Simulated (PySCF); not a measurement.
CH6GeOSi.
SMILES: `O=C[SiH2][GeH3]`

A linear-response calculation (PySCF, def2-SVPD basis, gas phase, vertical, core orbitals frozen in the response) gave these numbers; the functional is withheld.

Orbital energies (eV): HOMO-3 -9.64, HOMO-2 -9.54, HOMO-1 -8.55, HOMO -7.23, LUMO -1.76, LUMO+1 -0.16, LUMO+2 0.16.

| state | E (eV) | f | main configurations (H = HOMO, L = LUMO) |
| --- | --- | --- | --- |
| S1 | 3.26 | 0.0003 | H→L (98%) |
| S2 | 5.51 | 0.0019 | H-1→L (99%) |
| S3 | 5.98 | 0.026 | H→L+1 (93%) |
| S4 | 6.21 | 0.027 | H→L+2 (92%) |
| S5 | 6.45 | 0.0000 | H→L+3 (98%) |
| S6 | 6.75 | 0.0067 | H-2→L (55%), H→L+4 (40%) |

Triplets, Tamm–Dancoff:

| state | E (eV) | λ (nm) | main configurations (H = HOMO, L = LUMO) |
| --- | --- | --- | --- |
| T1 | 2.54 | 488.1 | H→L (98%) |
| T2 | 5.35 | 231.7 | H-1→L (96%) |
| T3 | 5.57 | 222.5 | H→L+1 (59%), H→L+2 (18%), H-5→L (10%) |
| T4 | 5.65 | 219.5 | H-5→L (51%), H-4→L (25%), H→L+1 (13%) |

Vertical ionisation energy by ΔSCF with the same functional: 9.37 eV. Mean static polarisability: 78.9 au.

**Question.** Name the functional.
A. HF
B. PBE
C. PBE0
D. CAM-B3LYP

**Answer.** C. PBE0 is a global hybrid with 25% exact exchange. In this run −ε(HOMO) = 7.23 eV differs from the ΔSCF value by -2.15 eV, and S1 differs from the orbital gap of 5.47 eV by -2.21 eV. The ratio −ε(HOMO)/IP is 0.77. Usual ranges for neutral molecules in this basis: 0.7 to 0.83 with PBE0, 0.5 to 0.7 with PBE, 0.85 to 0.93 with CAM-B3LYP; Hartree–Fock can't fall below 1, since the ion's relaxation only lowers the ΔSCF value.

Theory: PySCF, TDDFT PBE0/def2-SVPD, vertical, gas phase, core orbitals frozen in the response. The structure is a single PBE0-D3(BJ)/def2-SVP conformer in the gas phase; no vibrational or solvent corrections. Relativistic effects, spin–orbit coupling among them, are left out although an element past zinc is present.

The values belong to the conformer `[O:1]=[CH:2][SiH2:3][GeH3:4]`: O1–C2–Si3–Ge4 1°.

Time and hardware: the TDDFT PBE0/def2-SVPD run behind this (10 atoms in its input) took 37 s of wall time on one thread (processor not recorded).
